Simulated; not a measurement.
Values are calculated unless marked as measured or tabulated.
Question: These are the eigenvalues of the occupied orbitals of an atom or ion with whole-number occupations (eV). Level of theory: scalar-relativistic Kohn-Sham, r2SCAN, spin-polarised, spherical densities, finite nucleus; meta-GGA in the generalised Kohn-Sham scheme; Fermi nuclear charge, rms radius of each element as measured or else 0.836 A^(1/3) + 0.57 fm (a radial shooting solver on a logarithmic mesh with Libxc functionals).

orbital  eigenvalue
1s        -111995.9
2s        -22404.41
2p        -19076.54
3s        -7077.322
3p        -6140.746
3d        -5308.985
4s        -3045.968
4p        -2712.054
4d        -2382.426

Which element is it, and in what charge state? The configuration may be excited. Open shells, if any, are filled with parallel spins first.

Answer: Z = 90, thorium, charge +44: Th44+ in [Kr] 4d10. The list shows which subshells hold electrons but not how many an open one holds; the 1s level, -4115.8 hartree, gives Z - s = 90.7 by -(Z - s)^2/2, which with screening and relativity narrows Z to a few neighbours, and the depths of the outer levels then fix element, charge and occupations together.

Run time: the calculation behind this took 0.27 s of wall time on one thread of Intel Xeon Platinum 8259CL. The host was shared with other jobs, which can slow a run.
